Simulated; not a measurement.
The numbers below are computed, except where a source is named.
All-electron atom: La41+ in [Ne] 3s2 3p4. Level of theory: Dirac Kohn-Sham, LDA (Slater exchange, VWN5 correlation), spin-unpolarised, spherical densities, finite nucleus; open shells are shared between the two j in proportion to 2j + 1; Fermi nuclear charge, rms radius 4.855 fm (a radial shooting solver on a logarithmic mesh with Libxc functionals).

Unscreened Slater integrals over Kohn-Sham orbitals (hartree). Large and small components are both included.

integral,value
"F0(3p3/2,3p3/2)",3.5327
"F2(3p3/2,3p3/2)",1.7681
"F0(3p3/2,3p1/2)",3.5960
"G2(3p3/2,3p1/2)",1.7782
"F0(3p3/2,3s1/2)",3.4945
"G1(3p3/2,3s1/2)",2.2572
"F0(3p3/2,2p3/2)",4.6724
"F2(3p3/2,2p3/2)",1.2103
"G0(3p3/2,2p3/2)",0.48260
"G2(3p3/2,2p3/2)",0.53142
"F0(3p1/2,3p1/2)",3.6645
"F0(3p1/2,3s1/2)",3.5543
"G1(3p1/2,3s1/2)",2.2428
"F0(3p1/2,2p3/2)",4.8184
"G2(3p1/2,2p3/2)",0.52543
"F0(3s1/2,3s1/2)",3.4659
"F0(3s1/2,2p3/2)",4.5364
"G1(3s1/2,2p3/2)",0.46477
"F0(2p3/2,2p3/2)",9.6180
"F2(2p3/2,2p3/2)",4.5858

Cost: the calculation behind this took 0.06 s (wall time) on one thread (processor not recorded).
